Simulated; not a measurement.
Results of a calculation; reference values are marked as such.
Species: the radon ion Rn+. Configuration: [Hg] 6p5. Level of theory: Dirac Kohn-Sham, PBE, spin-unpolarised, spherical densities, finite nucleus; open shells fill j = l - 1/2 first; Fermi nuclear charge, rms radius 5.6915 fm (a radial shooting solver on a logarithmic mesh with Libxc functionals).

Unscreened Slater integrals over Kohn-Sham orbitals (hartree). Large and small components are both included.

| integral | value |
|---|---|
| F0(6p3/2,6p3/2) | 0.36930 |
| F2(6p3/2,6p3/2) | 0.20025 |
| F0(6p3/2,6p1/2) | 0.39096 |
| G2(6p3/2,6p1/2) | 0.20364 |
| F0(6p3/2,6s1/2) | 0.41383 |
| G1(6p3/2,6s1/2) | 0.24226 |
| F0(6p3/2,5d5/2) | 0.45720 |
| F2(6p3/2,5d5/2) | 0.14027 |
| G1(6p3/2,5d5/2) | 0.044959 |
| G3(6p3/2,5d5/2) | 0.040779 |
| F0(6p1/2,6p1/2) | 0.41848 |
| F0(6p1/2,6s1/2) | 0.44861 |
| G1(6p1/2,6s1/2) | 0.30158 |
| F0(6p1/2,5d5/2) | 0.50956 |
| G3(6p1/2,5d5/2) | 0.063754 |
| F0(6s1/2,6s1/2) | 0.48824 |
| F0(6s1/2,5d5/2) | 0.57711 |
| G2(6s1/2,5d5/2) | 0.11300 |
| F0(5d5/2,5d5/2) | 0.82541 |
| F2(5d5/2,5d5/2) | 0.43535 |
| F4(5d5/2,5d5/2) | 0.29359 |

The calculation behind this took 0.18 s of wall time on one thread (processor not recorded).
